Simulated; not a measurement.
Values are calculated unless marked as measured or tabulated.
Problem. The mean radii <r> (bohr) of the occupied orbitals of an atom or ion are listed with their occupations. Level of theory: Dirac Kohn-Sham, LB94 model potential, spin-unpolarised, spherical densities, finite nucleus; Fermi nuclear charge, rms radius of each element as measured or else 0.836 A^(1/3) + 0.57 fm (a radial shooting solver on a logarithmic mesh with Libxc functionals).

| orbital | occ. | <r> |
|---|---|---|
| 1s1/2 | 2 | 0.01051 |
| 2s1/2 | 2 | 0.04312 |
| 2p1/2 | 2 | 0.03377 |
| 2p3/2 | 4 | 0.04647 |
| 3s1/2 | 2 | 0.1137 |
| 3p1/2 | 2 | 0.1054 |
| 3p3/2 | 4 | 0.1280 |
| 3d3/2 | 4 | 0.1093 |
| 3d5/2 | 6 | 0.1156 |
| 4s1/2 | 2 | 0.2443 |
| 4p1/2 | 2 | 0.2399 |
| 4p3/2 | 4 | 0.2815 |
| 4d3/2 | 4 | 0.2733 |
| 4d5/2 | 6 | 0.2845 |
| 4f5/2 | 6 | 0.2639 |
| 4f7/2 | 8 | 0.2691 |
| 5s1/2 | 2 | 0.4815 |
| 5p1/2 | 2 | 0.4896 |
| 5p3/2 | 4 | 0.5679 |
| 5d3/2 | 4 | 0.5970 |
| 5d5/2 | 6 | 0.6191 |
| 6s1/2 | 2 | 0.9123 |
| 5f5/2 | 5 | 0.6855 |
| 6p1/2 | 2 | 0.9508 |
| 6p3/2 | 4 | 1.083 |

Name the element and its charge. Open shells, if any, fill j = l - 1/2 first.

Solution. Z = 108, hassium, charge +17: Hs17+ in [Rn] 5f5. The 1s radius gives Z: for a bare nucleus <r> = (2 gamma + 1)/(2Z) with gamma = sqrt(1 - (Z/c)^2), 0.01033 bohr for Z = 108, and screening makes it slightly larger (0.01051 here). The occupations add up to 91, and the charge is Z minus that.

The run behind this took 0.14 s of wall time on one thread (processor not recorded).
